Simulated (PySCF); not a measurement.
This PySCF input asks for the NMR shieldings of SMILES F[CH2][GeH2][SeH], CH5FGeSe; the geometry comes from GFN2-xTB.

```python
import basis_set_exchange as bse
import numpy as np
from pyscf import gto, dft
from pyscf.prop import nmr

atoms = """
F    -1.306920    1.310358    0.371122
C    -0.862962    0.539535   -0.682158
Ge    0.321959   -0.882830    0.076388
Se    2.201631    0.069394    1.052541
H    -0.339106    1.207209   -1.370110
H    -1.745958    0.130428   -1.174623
H    -0.475293   -1.690519    1.073951
H     0.779888   -1.813129   -1.020204
H     1.440322    1.135547    1.647912
"""
names = dict.fromkeys(["F", "C", "Ge", "Se", "H"], "pcSseg-1")
basis = {el: gto.basis.parse(bse.get_basis(n, elements=[el], fmt="nwchem")) for el, n in names.items()}
mol = gto.M(atom=atoms, basis=basis, charge=0, verbose=0)
mf = dft.RKS(mol, xc="PBE0")
mf.grids.level = 2
mf.grids.alignment = dft.numint.BLKSIZE   # the property module wants whole blocks of grid points
mf.conv_tol = 1e-9
mf.kernel()

calc = nmr.RKS(mf)   # GIAO
C = mf.mo_coeff
Co = C[:, mf.mo_occ > 0]
resp = mf.gen_response(singlet=True, hermi=2)
def vind(x):   # induced exchange potential for any number of trial vectors
    d = np.einsum("pi,xij,qj->xpq", C, 2 * x.reshape(-1, C.shape[1], Co.shape[1]), Co, optimize=True)
    return np.einsum("xpq,pi,qj->xij", resp(d - d.transpose(0, 2, 1)), C, Co, optimize=True).ravel()
mo1, _ = nmr.rhf.solve_mo1(calc, with_cphf=vind)
sigma = calc.kernel(mo1)
for i, s in enumerate(sigma):   # ppm
    w = np.linalg.eigvalsh((s + s.T) / 2)
    print("%2d %-2s iso %8.1f  s11 %8.1f  s22 %8.1f  s33 %8.1f" % (i, mol.atom_pure_symbol(i), w.mean(), *w))
```

Problem. Give the expected output.

Solution. 
```
 0 F  iso    466.0  s11    412.1  s22    483.4  s33    502.5
 1 C  iso    101.7  s11     56.1  s22     86.8  s33    162.1
 2 Ge iso   1442.8  s11   1299.2  s22   1469.9  s33   1559.2
 3 Se iso   2319.4  s11   2129.2  s22   2203.8  s33   2625.2
 4 H  iso     26.5  s11     21.6  s22     26.7  s33     31.4
 5 H  iso     26.4  s11     21.4  s22     26.8  s33     31.1
 6 H  iso     26.6  s11     19.1  s22     21.8  s33     39.0
 7 H  iso     27.0  s11     20.1  s22     21.8  s33     39.2
 8 H  iso     31.3  s11     20.0  s22     26.8  s33     47.2
```

These numbers come from an equivalent density-fitted implementation of the same equations, which agrees with the script to about 0.01 ppm for H and up to a few tenths of a ppm for heavy atoms, so last digits may differ.

Relativistic effects, spin–orbit coupling among them, are left out; they matter for Ge, Se and for the light atoms bonded to it.

Size and cost of the density-fitted run: 141 basis functions, 15 s wall time on 1 thread of an Arm Neoverse V1, shared host; peak memory 0.67 GiB.
